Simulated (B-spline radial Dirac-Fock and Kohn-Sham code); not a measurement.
# Subshell cross sections of Ac⁺, photon energy 1460 eV

System: actinium as Ac⁺, 1s2 2s2 2p6 3s2 3p6 3d10 4s2 4p6 4d10 4f14 5s2 5p6 5d10 5f2 6s2 6p6 (an excited configuration).

Calculated with a radial B-spline solver, using a relativistic central-field model (Hartree-Slater potential of the initial state, Latter tail, multipole expansion of the photon field, Dirac-Fock thresholds). The asymmetry parameter β is from the dipole term alone. Kinetic energies are from the vacuum level. Open shells are spread statistically over j, without multiplet splitting.

```tsv
subshell	electrons	binding (eV)	kinetic (eV)	σ (kb)	β
4s	2	1280.9	179.1	28.5	1.56
4p1/2	2	1126.0	334.0	26.2	0.68
4p3/2	4	934.8	525.2	107	0.92
4d3/2	4	685.7	774.3	151	0.73
4d5/2	6	650.3	809.7	228	0.99
4f5/2	6	321.6	1138.4	249	0.95
4f7/2	8	313.0	1147.0	318	0.97
5s	2	283.6	1176.4	9.83	1.72
5p1/2	2	223.3	1236.7	9.06	1.44
5p3/2	4	181.1	1278.9	27.5	1.37
5d3/2	4	90.45	1369.6	28.0	1.12
5d5/2	6	84.32	1375.7	40.7	1.29
5f5/2	0.86	3.49	1456.5	1.18	1.07
5f7/2	1.14	3.36	1456.6	1.19	1.08
6s	2	48.55	1411.4	1.96	1.74
6p1/2	2	30.68	1429.3	1.52	1.51
6p3/2	4	24.24	1435.8	4.03	1.42
```

Branching ratios of the spin-orbit partners (statistical value in brackets): 4p 4.07 (2.00), 4d 1.51 (1.50), 4f 1.28 (1.33), 5p 3.04 (2.00), 5d 1.46 (1.50), 5f 1.02 (1.33), 6p 2.66 (2.00).
